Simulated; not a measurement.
Input:
A basis named .json is the Basis Set Exchange file of that set.

Input:
```yaml
crystal:
  periodic: [false, false, false]
  atoms:
    - {symbol: C, position_ang: [-2.19894277, 0.79671908, 0.25294142]}
    - {symbol: C, position_ang: [-0.96930230, -0.00985773, -0.09895123]}
    - {symbol: C, position_ang: [0.16915702, 0.16011881, 0.80683407]}
    - {symbol: C, position_ang: [1.53739207, -0.09792515, 0.36657096]}
    - {symbol: Cl, position_ang: [2.19660617, 1.38987553, -0.54174872]}
    - {symbol: Cl, position_ang: [-1.42487538, -1.83624091, -0.07556737]}
    - {symbol: H, position_ang: [-1.96194778, 1.86047155, 0.17454504]}
    - {symbol: H, position_ang: [-3.02077105, 0.57109197, -0.42432415]}
    - {symbol: H, position_ang: [-2.52082124, 0.58657706, 1.27324215]}
    - {symbol: H, position_ang: [-0.67443671, 0.13796226, -1.13595761]}
    - {symbol: H, position_ang: [-0.01320023, 0.49840168, 1.81877822]}
    - {symbol: H, position_ang: [1.60664747, -0.90529586, -0.35782542]}
    - {symbol: H, position_ang: [2.23528181, -0.25532730, 1.18154382]}
basis:
  gaussian:
    orbitals: cc-pV_Q+d_Z.json
hamiltonian:
  xc: pbe
magnetization: {spin_polarized: true, initial_magnetization: 1}
correlation: {method: rpa, electrons: outside_noble_gas}
```

Which total energy does the run end on?

-1076.45111 Eh (RPA@PBE/cc-pV(Q+d)Z). The basis has 558 functions.

It need not be the lowest isomer of its formula.
